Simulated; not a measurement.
Sn (SMILES [Sn+]), charge +1, doublet (all electrons, no relativity).

Input for the program:
Input:
```yaml
crystal:
  periodic: [false, false, false]
  atoms:
    - {symbol: Sn, position_ang: [0.00000000, 0.00000000, 0.00000000]}
basis:
  gaussian:
    orbitals: STO-3G
hamiltonian:
  xc: b3lyp
total_charge: 1
magnetization: {spin_polarized: true, initial_magnetization: 1}
```

**Question.** Predict the number of basis functions from B3LYP/STO-3G.

**Answer.** 27

**Question.** Estimate the <S^2> that B3LYP/STO-3G returns for this input.

**Answer.** 0.750
